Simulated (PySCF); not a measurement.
Al(Cl)(OH)2(OH2) (AlClH4O3), SMILES O.[Cl][Al]([OH])[OH] (of its parts, which are bonded in the computed structure), neutral, multiplicity 1.

Coordinates come from a B3LYP-D3(BJ)/def2-SVP optimisation. The structure was generated by enumeration; whether it is a known compound was not checked. Other conformers were not sampled.

The numbers are results of B3LYP-D3(BJ)/def2-SVP (PySCF 2.14.0), not measurements.

Frequencies are harmonic and unscaled.

### Question
Estimate the vibrational spectrum. (The exact figures need the calculation; the answer reports its results.)

### Answer

```csv
mode,ν (cm⁻¹),IR (km/mol),moving atoms (share of kinetic energy)
1,82,0.7,"O 58 %, H 39 %"
2,128,7.2,"O 63 %, Cl 19 %, H 10 %"
3,145,6.5,"H 55 %, O 20 %, Al 17 %"
4,212,33.6,"O 43 %, H 36 %, Cl 14 %"
5,220,127.4,"H 41 %, O 38 %, Cl 13 %"
6,244,141.5,"O 54 %, H 33 %"
7,283,24.4,"H 52 %, O 29 %, Al 17 %"
8,366,71.9,"H 91 %, O 9 %"
9,438,22.7,"O 31 %, Cl 30 %, Al 26 %, H 13 %"
10,489,124.0,"O 43 %, Al 34 %, Cl 15 %, H 8 %"
11,598,180.6,"H 82 %, O 18 %"
12,646,247.1,"H 64 %, O 31 %"
13,648,312.5,"H 72 %, Al 14 %, O 13 %"
14,718,0.7,"H 75 %, O 25 %"
15,776,136.4,"O 52 %, Al 35 %, H 12 %"
16,909,141.1,"Al 49 %, O 38 %, H 13 %"
17,1580,100.6,H 93 %
18,3697,72.0,H 96 %
19,3786,203.8,H 93 %
20,3941,104.7,H 94 %
21,3942,47.1,H 94 %
```
